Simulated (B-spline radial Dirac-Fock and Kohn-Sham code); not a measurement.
## Form factor and incoherent scattering function of Au⁴⁵⁺

System: Au⁴⁵⁺ in the configuration 1s2 2s2 2p6 3s2 3p6 3d10 4s2 4p4.

These are calculated numbers from a B-spline atomic structure program; the model is Dirac-Fock orbitals of the configuration average with a finite nucleus. f₀ is the Fourier transform of the spherical electron density, S the Waller-Hartree incoherent function, and s = sin θ/λ.

| s (Å⁻¹) | f₀ | S |
| --- | --- | --- |
| 0 | 34.000 | 0.000 |
| 0.09 | 33.906 | 0.097 |
| 0.11 | 33.859 | 0.144 |
| 0.13 | 33.804 | 0.201 |
| 0.15 | 33.739 | 0.267 |
| 0.18 | 33.625 | 0.382 |
| 0.21 | 33.492 | 0.516 |
| 0.24 | 33.339 | 0.668 |
| 0.28 | 33.107 | 0.899 |
| 0.33 | 32.772 | 1.227 |
| 0.39 | 32.308 | 1.673 |
| 0.45 | 31.784 | 2.167 |
| 0.53 | 31.000 | 2.884 |
| 0.62 | 30.024 | 3.746 |
| 0.72 | 28.851 | 4.740 |
| 0.85 | 27.239 | 6.042 |
| 0.99 | 25.465 | 7.409 |
| 1.16 | 23.353 | 8.978 |
| 1.35 | 21.145 | 10.594 |
| 1.58 | 18.767 | 12.359 |
| 1.85 | 16.392 | 14.194 |
| 2.17 | 14.051 | 16.098 |
| 2.54 | 11.802 | 18.027 |

f₀ starts at the number of electrons, 34, and has fallen to half at s ≈ 1.78 Å⁻¹. The sum of ⟨r²⟩ over the electrons is 1.586 bohr².
